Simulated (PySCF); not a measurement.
NICS in isomers of [C7H10F]+.

NICS = −σ at a ghost point: NICS(0) at the centroid of the ring atoms, NICS(1) 1 Å to either side along the normal of their mean plane, zz for the tensor component along that normal. Level: GIAO PBE0/pcSseg-1 (PySCF, non-relativistic, gas phase) on the GFN2-xTB geometries, one conformer each. Atom numbers follow the mapped SMILES.

Question: Order these rings by mean NICS(1)zz, lowest (most negative) first (ppm).
A. ring C2–C3–C4–C5–C6–C8 in `[CH3:1][C@H:2]1[CH2:3][CH+:4][CH:5]=[C:6]([F:7])[CH2:8]1` (charge +1)
B. ring C5–C6–C7 in `[CH3:1][C:2]([CH3:3])([CH3:4])[c:5]1[cH:6][c+:7]1[F:8]` (charge +1)
C. ring C5–C6–C7 in `[CH3:1][CH2:2][C@H:3]([F:4])[c:5]1[cH:6][c+:7]1[CH3:8]` (charge +1)

Answer: C (-24.2), B (-17.6), A (0.9).

| SMILES | ring | NICS(0) | NICS(1) | NICS(1)zz | HOMA | rms pucker (Å) | ring atoms with four or more neighbours |
| --- | --- | --- | --- | --- | --- | --- | --- |
| CC[C@H](F)c1c[c+]1C | 3-membered carbocycle; bonds drawn aromatic by RDKit's count | -24.2 | -14.2 | -24.2 | 0.95 | 0.00 | 0 |
| CC(C)(C)c1c[c+]1F | 3-membered carbocycle; bonds drawn aromatic by RDKit's count | -27.1 | -11.9 | -17.6 | 0.90 | 0.00 | 0 |
| C[C@H]1C[CH+]C=C(F)C1 | 6-membered carbocycle; formal bonds 1 double, 5 single | 2.2 | -1.4 | 0.9 | – | 0.17 | 3 |

NICS(0) gives another order. The isotropic NICS(1) gives the same order. HOMA uses Krygowski's 1993 parameters; it is left out where a ring has a four-coordinate atom, a triple bond, no multiple bond or a kind of bond without parameters. NICS(1) and NICS(1)zz are means over the two faces.

Time and hardware: 3 timed runs behind this (PBE0/pcSseg-1 NMR shielding; inputs of 18 atoms) took 26 to 49 s of wall time each, on one thread of Arm Neoverse N1 or Arm Neoverse V1 (where recorded). Some machines were shared, so the times are rough.
